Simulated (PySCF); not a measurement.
Atom-mapped SMILES (the numbers label the heavy atoms): `[CH2:1]=[CH:2][Si@H:3]([CH3:4])[GeH3:5]`. Hydrogens are named by the atom that carries them. Ha(C1) is cis to Si3; Hb(C1) is trans to Si3.

Geometry: PBE0-D3(BJ)/def2-SVP; GIAO shifts from PySCF 2.14.0 with density-fitted response routines, gas phase, non-relativistic, averaged over equivalent atoms.

At PBE0/pcSseg-1 (166 basis functions, 22 s wall time on 1 thread of an Arm Neoverse V2, shared host):
| atoms | δ (ppm) |
| --- | --- |
| C1 | 145.0 |
| C2 | 143.5 |
| C4 | -3.5 |
| Si3 | -33.6 |
| Ge5 | -354.9 |
| H(C2) | 6.53 |
| Hb(C1) | 6.32 |
| Ha(C1) | 6.06 |
| H(Si3) | 4.60 |
| H(Ge5) | 3.46 |
| H(C4) | 0.38 |

Chemical shifts δ = σref − σ; 13C (σ = 184.41 ppm), 29Si (σ = 351.99 ppm), 1H (σ = 31.27 ppm) vs TMS; 73Ge (σ = 1330.28 ppm) against GeMe4, all at this level.

Task: What do these become at HF/pcSseg-2?

Result: 
```
 atoms  δ at HF/pcSseg-2  change
    C1             146.2    +1.2
    C2             144.3    +0.8
    C4              -3.0    +0.5
   Si3             -33.0    +0.6
   Ge5            -291.6   +63.3
 H(C2)              6.37   -0.16
Hb(C1)              6.32   +0.00
Ha(C1)              6.01   -0.05
H(Si3)              4.19   -0.41
H(Ge5)              3.28   -0.18
 H(C4)              0.30   -0.08
```

δ = σ(ref) − σ, references computed at the same level: 13C (191.47 ppm) and 29Si (382.96 ppm) and 1H (31.68 ppm) against TMS; 73Ge (1492.80 ppm) against GeMe4.

The largest change is at Ge5 (germanium bonded to Si, 3 H). Cost: 354 basis functions, 52 s wall time on 1 thread of an Arm Neoverse V2, shared host. The order of the carbon signals is the same at both levels.

Relativistic effects, spin–orbit coupling among them, are left out; they matter for Ge and for the light atoms bonded to it.
